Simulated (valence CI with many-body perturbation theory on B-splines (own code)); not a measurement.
# Energy levels of Rf⁶³⁺

Method: relativistic CI+MBPT: five valence electrons over a frozen Dirac-Fock core [Kr], a basis of 7 s, 7 p, 8 d, 6 f, 4 g, 1 h functions for each j, with the one-electron correlation potential Σ1 (screened to all orders), the two-electron term Σ2, the three-electron term Σ3, Breit, model QED; selected single and double excitations, second order for the rest, scaled by the run's own slope (own B-spline code, finite nucleus).

The last digits are not significant, and no measured levels were compared; by estimate large intervals hold to a few tenths of a per cent, small ones and those within an open d or f shell to about a per cent. Excitations out of the core, of the other parity, are not computed and may begin above about 225 eV (a cautious bound); beyond it only levels of the ground parity were kept, without lifetimes.

Levels 1 to 37 of 37, with energies above the lowest level, (4d3/2^4 4d5/2) J=5/2. "Leading %" is the weight of the configuration and term that name the level; weights of strongly mixed levels are sums over their largest components and can fall short. In the jj column 3d3/2^4 stands for four electrons in 3d with j = 3/2. Lifetimes count E1, E2, E3, M1 and M2 decay at the calculated energies, and are blank where another channel may lead or the interval is too uncertain; long ones can be off by a factor of two.

```csv
No.,Configuration,Term,J,E (Ry),Leading %,Lifetime,g,Leading jj
1,4d5,2D,5/2,0.000,28,,1.220,4d3/2^4 4d5/2 (99 %)
2,4d5,6S,5/2,7.294,28,68.5 ns,1.313,4d3/2^3 4d5/2^2 (99 %)
3,4d5,4G,7/2,7.809,29,158 ns,1.169,4d3/2^3 4d5/2^2 (100 %)
4,4d5,4D,3/2,7.899,37,78.2 ns,1.105,4d3/2^3 4d5/2^2 (100 %)
5,4d5,2H,11/2,7.910,48,,1.087,4d3/2^3 4d5/2^2 (100 %)
6,4d5,2G,9/2,8.155,38,92.8 μs,1.125,4d3/2^3 4d5/2^2 (99 %)
7,4d5,2D,5/2,8.342,42,6.04 μs,1.117,4d3/2^3 4d5/2^2 (99 %)
8,4d5,2F,7/2,8.518,40,3.90 μs,1.052,4d3/2^3 4d5/2^2 (99 %)
9,4d5,2S,1/2,8.576,37,26.8 μs,1.687,4d3/2^3 4d5/2^2 (98 %)
10,4d5,2D,3/2,9.414,68,1.41 μs,0.811,4d3/2^3 4d5/2^2 (98 %)
11,4d5,6S,5/2,15.034,40,37.9 ns,1.346,4d3/2^2 4d5/2^3 (99 %)
12,4d5,4D,7/2,15.470,52,64.1 ns,1.208,4d3/2^2 4d5/2^3 (100 %)
13,4d5,4G,11/2,15.523,52,95.9 ns,1.093,4d3/2^2 4d5/2^3 (100 %)
14,4d5,4G,9/2,15.595,66,95.7 ns,1.141,4d3/2^2 4d5/2^3 (99 %)
15,4d5,2I,13/2,15.791,100,495 ns,1.066,4d3/2^2 4d5/2^3 (100 %)
16,4d5,4D,1/2,15.802,79,51.0 ns,0.400,4d3/2^2 4d5/2^3 (99 %)
17,4d5,4P,3/2,15.890,54,41.7 ns,1.154,4d3/2^2 4d5/2^3 (99 %)
18,4d5,2F,5/2,15.922,42,71.0 ns,1.018,4d3/2^2 4d5/2^3 (99 %)
19,4d5,2H,9/2,16.198,52,67.4 ns,1.100,4d3/2^2 4d5/2^3 (100 %)
20,4d5,2G,7/2,16.297,61,203 ns,0.981,4d3/2^2 4d5/2^3 (100 %)
21,4d5,2D,3/2,16.364,81,157 ns,0.866,4d3/2^2 4d5/2^3 (98 %)
22,4d5,4F,5/2,16.370,66,59.6 ns,1.051,4d3/2^2 4d5/2^3 (99 %)
23,4d5,4P,1/2,16.668,52,,1.731,4d3/2^2 4d5/2^3 (97 %)
24,4d5,2G,7/2,16.704,49,,1.025,4d3/2^2 4d5/2^3 (99 %)
25,4d5,2G,9/2,17.100,82,,1.101,4d3/2^2 4d5/2^3 (99 %)
26,4d5,2P,3/2,17.740,74,,1.176,4d3/2^2 4d5/2^3 (99 %)
27,4d5,2D,5/2,17.979,83,,1.174,4d3/2^2 4d5/2^3 (99 %)
28,4d5,4P,5/2,23.327,32,,1.268,4d3/2 4d5/2^4 (99 %)
29,4d5,2F,7/2,23.786,28,,1.177,4d3/2 4d5/2^4 (100 %)
30,4d5,2H,11/2,23.891,52,,1.075,4d3/2 4d5/2^4 (100 %)
31,4d5,4D,3/2,23.897,33,,1.037,4d3/2 4d5/2^4 (99 %)
32,4d5,2G,9/2,24.166,46,,1.117,4d3/2 4d5/2^4 (99 %)
33,4d5,2D,5/2,24.370,53,,1.108,4d3/2 4d5/2^4 (99 %)
34,4d5,2G,7/2,24.526,46,,1.029,4d3/2 4d5/2^4 (99 %)
35,4d5,2S,1/2,24.742,40,,1.478,4d3/2 4d5/2^4 (98 %)
36,4d5,2D,3/2,25.540,72,,0.841,4d3/2 4d5/2^4 (99 %)
37,4d5,2D,5/2,32.005,33,,1.169,4d5/2^5 (99 %)
```

The ionisation energy to 4d4 3P_0 of the next ion comes out as 4289.2 eV (NIST: 4287 ± 19 eV (theoretical)). All 37 levels together are meant to be complete up to 16.573 Ry.

Timing: the run behind this took 3.8 min on one thread of Intel Xeon at 2.3 GHz. The host was shared, so the time is rough.
